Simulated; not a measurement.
The numbers below are computed, except where a source is named.
Po, 84 electrons, occupied as [Hg] 6p4. Code: a radial shooting solver on a logarithmic mesh with Libxc functionals. Model: scalar-relativistic Kohn-Sham, PBE, spin-unpolarised, spherical densities, point nucleus.

Normalised radial functions P(r) = r R(r), r in bohr:

```
   r/bohr * 5s, o 5p (the largest magnitude, 1.31, reaches the edge; | marks zero, & curves that meet)
 0.001105                             o *
 0.001497                             o  *
 0.002029                             o  *
 0.002772                             o   *
 0.003757                             |o   *
 0.005091                             |o   *
 0.006956                             |o   *
 0.009427                             | o *
  0.01278                             |  &
  0.01745                             *    o
  0.02365                          *  |     o
  0.03232                       *     |      o
   0.0438                     *       |     o
  0.05936                        *    | o
  0.08109                         o   |  *
   0.1099                    o        |         *
   0.1489                     o       |        *
   0.2035                         *   | o
   0.2758              *              |            o
   0.3737                   *         |          o
   0.5106                       o     |           *
    0.692       o                     |                          *
   0.9378    o                        |                      *
    1.281              o              |          *
    1.736                        o    |  *
    2.353                            o*
    3.215                             &
    4.357                             &
    5.905                             &
    8.067                             &
```

5s: eigenvalue -171.91 eV, 4 radial nodes at r = 0.0180, 0.0728, 0.189, 0.434 bohr, <r> = 0.809 bohr, 90 % of the charge inside 1.15 bohr. 5p: eigenvalue -106.19 eV, 3 radial nodes at r = 0.0672, 0.193, 0.467 bohr, <r> = 0.921 bohr, 90 % of the charge inside 1.32 bohr.

Time and hardware: the run behind this took 0.18 s of wall time on one thread (processor not recorded).
